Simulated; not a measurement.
Species: the hassium ion Hs+. Configuration: [Hg] 5f14 6p5.5 6d5.5 7s2 (fractional occupations, a model configuration). Method: scalar-relativistic Kohn-Sham, r2SCAN, spin-polarised, spherical densities, finite nucleus; open shells are filled with parallel spins first (spin-orbit coupling, left out, can overturn this in heavy ions); meta-GGA in the generalised Kohn-Sham scheme; Fermi nuclear charge, rms radius 5.97 fm (estimated from 0.836 A^(1/3) + 0.57 fm); computed with a radial shooting solver on a logarithmic mesh with Libxc functionals.

Local quantities along the radius. ELF = 1/(1 + alpha^2) is the electron localisation function; alpha = (tau - tau_W)/tau_unif compares the Pauli kinetic energy density with that of the uniform gas (summed over spins); -r V(r) is the screened charge that the Kohn-Sham potential of spin up presents (atomic units); 4 pi r^2 rho is in e/bohr. tau is taken from the large components.

r (bohr),ELF,alpha,-r V(r),4 pi r^2 rho
0.001187,1.000,0.02120,107.0,64.77
0.001622,0.999,0.02838,106.7,86.73
0.002216,0.998,0.04045,106.2,111.9
0.003027,0.996,0.06253,105.5,137.3
0.004135,0.989,0.1071,104.6,157.8
0.005649,0.959,0.2070,103.5,167.1
0.007717,0.834,0.4469,101.9,161.3
0.01054,0.523,0.9546,99.86,146.7
0.0144,0.335,1.410,97.36,142.7
0.01968,0.472,1.057,94.22,168.7
0.02688,0.715,0.6321,90.35,211.4
0.03673,0.719,0.6250,85.50,220.2
0.05017,0.431,1.148,79.60,185.4
0.06854,0.413,1.193,72.81,186.2
0.09364,0.686,0.6762,65.23,221.7
0.1279,0.518,0.9651,56.56,179.9
0.1748,0.380,1.277,47.50,150.2
0.2388,0.701,0.6533,38.66,168.9
0.3262,0.468,1.067,29.93,100.5
0.4456,0.393,1.242,22.34,65.77
0.6088,0.645,0.7415,15.74,63.50
0.8317,0.479,1.042,10.28,37.51
1.136,0.480,1.042,6.701,19.82
1.552,0.491,1.019,4.428,9.836
2.121,0.457,1.091,3.034,4.516
2.897,0.452,1.101,2.167,1.738
3.958,0.249,1.738,1.486,0.3803
5.407,0.033,5.415,1.250,0.03357
7.387,0.001,39.12,1.071,0.0009005

On this mesh the ELF has minima near r = 0.014, 0.058, 0.15, 0.38, 0.97 bohr, which separate the shells, and maxima near 0.031 (0.75), 0.094 (0.69), 0.24 (0.70), 0.61 (0.65), 1.3 (0.50), 2.5 (0.47).

Run time: the calculation behind this needed 0.44 s of wall time on one thread (processor not recorded).
